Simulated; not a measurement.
Reactions of C$_{2}$H$_{8}$SeSi, SMILES `C[SiH2][Se]C`.

Program: an electronic-structure code. Geometries: PBE0-D4/def2-TZVP. ΔE: electronic, gas phase. CBS: MP2 limit from def2 TZ/QZ plus the TZ coupled-cluster correction, frozen cores. Double bonds are as drawn, so ΔE can hold a change between cis and trans. For Br, Se outer-core shells are correlated without core-valence functions, which leaves a few kJ/mol of doubt a bond. Scalar relativity is left out up to krypton. Each species was taken in one conformer, which may not be the lowest.

Order these by ΔE at CCSD(T)/CBS, lowest first. (Best estimate.)
A. `C[SiH2][Se]C` + `O[SiH2]OP` → `C[SiH2]OP` + `C[Se][SiH2]O`
B. `C[SiH2][Se]C` + `[SiH3][AlH][SH]` → `C[Se][SiH2]S` + `[CH3][AlH][SiH3]`
C. `C[SiH2][Se]C` + `CCCCO` → `CCCCCO` + `C[Se][SiH3]`
D. `C[SiH2][Se]C` + `CO[SiH2]C#N` → `CO[SiH2][Se]C` + `C[SiH2]C#N`
E. `C[SiH2][Se]C` + `CC(C)S` → `C[SiH2]C(C)S` + `C[Se]C`
F. `C[SiH2][Se]C` + `C/N=C\[Se]C` → `C[SiH2][Se][Se]C` + `C/C=N/C`
G. `C[SiH2][Se]C` + `OC(F)CF` → `C[Se]C(O)F` + `C[SiH2]CF`
H. `C[SiH2][Se]C` + `BBr` → `B[Se][SiH2]C` + `CBr`

F (-0.66 eV), D (-0.06 eV), H (+0.07 eV), A (+0.17 eV), C (+0.49 eV), B (+0.65 eV), E (+0.81 eV), G (+1.21 eV).

Largest T1 diagnostic: 0.013, for `[SiH3][AlH][SH]`.

Wall times of runs on species here: PBE0-D4/def2-TZVP vibrational analysis (16 runs), 18 s to 4 min each. They ran on 2 to 4 threads of various AMD EPYC and Arm Neoverse processors (where recorded), plus one NVIDIA H100 GPU for one of the runs. Some shared hosts and GPUs; development build.
